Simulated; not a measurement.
All-electron atom: a nucleus of charge 107.6 with 107 electrons in [Rn] 5f14 6d5 7s2. Method: Dirac Kohn-Sham, PBE, spin-unpolarised, spherical densities, finite nucleus; open shells fill j = l - 1/2 first; Fermi nuclear charge, rms radius 5.97 fm (estimated from 0.836 A^(1/3) + 0.57 fm); computed with a radial shooting solver on a logarithmic mesh with Libxc functionals. Some entries of the table are withheld. Estimate them.

orbital,occ.,eigenvalue (Ry),<1/r> (bohr^-1),<r> (bohr)
1s1/2,2,-12625.32,168.3,0.01059
2s1/2,2,-2515.703,44.45,(1)
2p1/2,2,-2446.204,44.82,0.03414
2p3/2,4,-1810.246,27.40,0.04675
3s1/2,2,-666.0615,15.74,0.1146
3p1/2,2,-632.5359,15.74,(2)
3p3/2,4,-480.2113,11.10,(3)
3d3/2,4,-427.6234,11.00,(4)
3d5/2,6,-400.2950,10.26,(5)
4s1/2,2,-185.6116,6.724,0.2463
4p1/2,2,-169.4562,6.637,0.2421
4p3/2,4,-126.7802,5.058,0.2837
4d3/2,4,-101.5269,4.889,0.2757
4d5/2,6,-94.34645,4.622,0.2870
4f5/2,6,-61.12294,4.401,0.2671
4f7/2,8,-59.04775,4.302,0.2724
5s1/2,2,-46.00817,3.089,0.4919
5p1/2,2,-38.97733,(6),0.5020
5p3/2,4,-27.19441,(7),0.5862
5d3/2,4,-16.93580,2.160,0.6273
5d5/2,6,-15.23254,2.050,0.6539
6s1/2,2,-7.76861,1.330,1.040
6p1/2,2,-5.42339,1.211,1.127
5f5/2,6,(8),1.627,0.8046
6p3/2,4,-3.27303,0.9446,1.380
5f7/2,8,(9),1.582,0.8260
7s1/2,2,-0.87217,0.4656,2.731
6d3/2,4,-0.78794,0.6549,1.977
6d5/2,1,-0.64944,0.6023,2.143

Answer. 
(1) 2s1/2 <r> (bohr): 0.04349
(2) 3p1/2 <r> (bohr): 0.1063
(3) 3p3/2 <r> (bohr): 0.1288
(4) 3d3/2 <r> (bohr): 0.1100
(5) 3d5/2 <r> (bohr): 0.1163
(6) 5p1/2 <1/r> (bohr^-1): 2.984
(7) 5p3/2 <1/r> (bohr^-1): 2.370
(8) 5f5/2 eigenvalue (Ry): -3.44002
(9) 5f7/2 eigenvalue (Ry): -3.12239

Cost: the run behind this took 0.2 s of wall time on one thread (processor not recorded).
